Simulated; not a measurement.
Results of a calculation; reference values are marked as such.
The plutonium ion Pu56+, configuration [Kr] 4d2.

Level of theory: scalar-relativistic Kohn-Sham, PBEsol, spin-polarised, spherical densities, finite nucleus; open shells are filled with parallel spins first (spin-orbit coupling, left out, can overturn this in heavy ions); Fermi nuclear charge, rms radius 5.8948 fm (a radial shooting solver on a logarithmic mesh with Libxc functionals).

Energy parts (hartree):
part                       energy
total                 -27106.9020
kinetic                32552.9562
electron-nucleus      -64284.1654
Hartree                 4980.7676
exchange-correlation    -356.4604

Orbitals (lengths in bohr, moments of r in powers of bohr):
orbital	occ.	eigenvalue (hartree)	<r^2>
1s up	1	-4602.895	0.0002465
1s down	1	-4602.891	0.0002465
2s up	1	-960.4738	0.003665
2s down	1	-960.3549	0.003665
2p up	3	-812.6195	0.003309
2p down	3	-812.5158	0.003309
3s up	1	-325.2181	0.02294
3s down	1	-325.1486	0.02293
3p up	3	-284.0076	0.02455
3p down	3	-283.9303	0.02453
3d up	5	-250.4563	0.02024
3d down	5	-250.3493	0.02023
4s up	1	-152.7177	0.09069
4s down	1	-152.4039	0.09071
4p up	3	-137.5634	0.1005
4p down	3	-137.2546	0.1005
4d up	2	-124.2244	0.09961
4d down	0	-123.9145	0.09969

The highest occupied level is 4d up at -3380.3 eV. Spin moment in Bohr magnetons: 2. The density falls to 0.001 e/bohr^3 at r = 0.80 bohr. The spin density at the nucleus is -93.08 e/bohr^3 (1s -10.21, 2s -73.81, 3s -11.84, 4s 2.78).

Run time: the run behind this took 0.17 s on one thread (processor not recorded).
